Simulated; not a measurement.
Species: Fm IV. Configuration: [Rn] 5f11. All-electron calculation, Dirac Kohn-Sham, PBE, spin-unpolarised, spherical densities, finite nucleus; open shells fill j = l - 1/2 first; Fermi nuclear charge, rms radius 5.89 fm (estimated from 0.836 A^(1/3) + 0.57 fm). Program: a radial shooting solver on a logarithmic mesh with Libxc functionals.

Spin-orbit splittings of the eigenvalues, e(l+1/2) - e(l-1/2), with zeta = 2 splitting/(2l+1) and mean radii in bohr:

shell  occ.  splitting (eV)  zeta (eV)  <r> j=l-1/2  <r> j=l+1/2
2p        6            5846       3897      0.03950      0.05089
3p        6            1376      917.4       0.1208       0.1412
3d       10           264.4      105.8       0.1211       0.1270
4p        6           373.6      249.0       0.2760       0.3147
4d       10           66.33      26.53       0.3084       0.3195
4f       14           18.42      5.264       0.3022       0.3075
5p        6           96.74      64.49       0.5842       0.6655
5d       10           14.34      5.735       0.7271       0.7547
5f       11           2.079     0.5941        1.049        1.081
6p        6           15.65      10.43        1.373        1.621

Cost: the run behind this took 0.26 s of wall time on one thread (processor not recorded).
